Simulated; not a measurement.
Species: the americium ion Am4+. Configuration: [Rn] 5f4 6f1 (not the ground configuration). Calculated with a radial shooting solver on a logarithmic mesh with Libxc functionals: Dirac Kohn-Sham, PBE, spin-unpolarised, spherical densities, finite nucleus; open shells fill j = l - 1/2 first; Fermi nuclear charge, rms radius 5.9048 fm. Some entries of the table are withheld. Estimate them.

orbital  occ.  eigenvalue (eV)  <1/r> (bohr^-1)
1s1/2       2        -125131.1            129.8
2s1/2       2        -23703.20            33.06
2p1/2       2        -22912.40            33.07
2p3/2       4        -18418.49            23.65
3s1/2       2        -6085.915              (1)
3p1/2       2        -5719.047            11.91
3p3/2       4        -4674.915            9.417
3d3/2       4        -4089.559            9.320
3d5/2       6        -3881.557            8.834
4s1/2       2        -1619.439            5.146
4p1/2       2        -1451.151            5.040
4p3/2       4        -1174.455            4.184
4d3/2       4        -905.6424            4.007
4d5/2       6        -855.2768            3.836
4f5/2       6        -501.5639            3.582
4f7/2       8        -488.0714            3.518
5s1/2       2        -405.5931            2.309
5p1/2       2        -338.3268            2.200
5p3/2       4        -269.9644            1.881
5d3/2       4        -170.6244            1.666
5d5/2       6        -160.3050            1.601
6s1/2       2         -99.0870            1.007
6p1/2       2              (2)              (3)
6p3/2       4              (4)              (5)
5f5/2       4              (6)            1.148
5f7/2       0              (7)            1.125
6f5/2       1         -18.2152              (8)
6f7/2       0         -18.0826              (9)

Answer. 
(1) 3s1/2 <1/r> (bohr^-1): 11.99
(2) 6p1/2 eigenvalue (eV): -78.0565
(3) 6p1/2 <1/r> (bohr^-1): 0.9115
(4) 6p3/2 eigenvalue (eV): -65.0418
(5) 6p3/2 <1/r> (bohr^-1): 0.7869
(6) 5f5/2 eigenvalue (eV): -53.3066
(7) 5f7/2 eigenvalue (eV): -51.8344
(8) 6f5/2 <1/r> (bohr^-1): 0.3397
(9) 6f7/2 <1/r> (bohr^-1): 0.3368

Cost: the calculation behind this took 0.2 s on one thread (processor not recorded).
